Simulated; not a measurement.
Dispersion coefficients C6 (hartree bohr^6) between ground-configuration atoms and ions, from the Casimir-Polder integral (3/pi) of alpha_A(iw) alpha_B(iw). Method: scalar-relativistic Kohn-Sham, LDA (Slater exchange, Perdew-Wang correlation), spin-polarised, spherical densities, finite nucleus; open shells are filled with parallel spins first (spin-orbit coupling, left out, can overturn this in heavy ions); Fermi nuclear charge, rms radius of each element as measured or else 0.836 A^(1/3) + 0.57 fm; computed with a radial shooting solver on a logarithmic mesh with Libxc functionals. Response by self-consistent Sternheimer equations with the Hartree and adiabatic LDA kernel, the relativistic mass of each level held fixed and spin-orbit coupling left out. For heavy and open-shell atoms this level of theory can miss by tens of per cent.

| C6 | Ga | Md | Rh | Os+ | Cs |
|---|---|---|---|---|---|
| Ga | 486.3 |  |  |  |  |
| Md | 828.4 | 1417 |  |  |  |
| Rh | 466.3 | 792.4 | 453.6 |  |  |
| Os+ | 305.9 | 515.3 | 305.9 | 218.2 |  |
| Cs | 1493 | 2597 | 1377 | 820.0 | 5802 |

Static polarisabilities (bohr^3): Ga ([Ar] 3d10 4s2 4p1) 59.53, Md ([Rn] 5f13 7s2) 105.2, Rh ([Kr] 4d8 5s1) 51.34, Os+ ([Xe] 4f14 5d6 6s1) 26.23, Cs ([Xe] 6s1) 355.1. The combination rule 2 Ca Cb / ((alpha_b/alpha_a) Ca + (alpha_a/alpha_b) Cb) gives 829.7 for Ga-Md, against 828.4 from the integral.

Timing: 5 timed runs behind this needed 1.5 to 3.9 s of wall time each (median 2.1 s), on one thread (processor not recorded).
